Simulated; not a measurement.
Values are calculated unless marked as measured or tabulated.
Polarisability of the lead ion Pb4+, [Xe] 4f14 5d10, at imaginary frequency. Level of theory: scalar-relativistic Kohn-Sham, LDA (Slater exchange, Perdew-Wang correlation), spin-polarised, spherical densities, finite nucleus; Fermi nuclear charge, rms radius 5.5012 fm (a radial shooting solver on a logarithmic mesh with Libxc functionals). Response by self-consistent Sternheimer equations with the Hartree and adiabatic LDA kernel, the relativistic mass of each level held fixed and spin-orbit coupling left out.

| w (hartree) | alpha1(iw) (bohr^3) | alpha2(iw) (bohr^5) |
|---|---|---|
| 0.00266 | 3.849 | 11.66 |
| 0.0143 | 3.848 | 11.66 |
| 0.0360 | 3.847 | 11.63 |
| 0.0697 | 3.840 | 11.55 |
| 0.118 | 3.825 | 11.36 |
| 0.186 | 3.791 | 10.95 |
| 0.280 | 3.722 | 10.24 |
| 0.413 | 3.589 | 9.176 |
| 0.605 | 3.350 | 7.869 |
| 0.892 | 2.959 | 6.489 |
| 1.35 | 2.386 | 5.105 |
| 2.12 | 1.663 | 3.651 |
| 3.59 | 0.9243 | 2.139 |
| 6.94 | 0.3721 | 0.8607 |
| 17.5 | 0.09425 | 0.1763 |

Static values: alpha1 = 3.849 bohr^3 (0.5703 angstrom^3; uncoupled 6.126), alpha2 = 11.66 bohr^5, alpha3 = 37.95 bohr^7. C6 = 20.44, C8 = 246.2, triple-dipole C9 = 55.46 atomic units. One-pole (London) frequency 4 C6 / (3 alpha1^2) = 1.840 hartree, against 2.276 for minus the highest occupied eigenvalue.

Timing: the run behind this needed 2.9 s on one thread (processor not recorded).
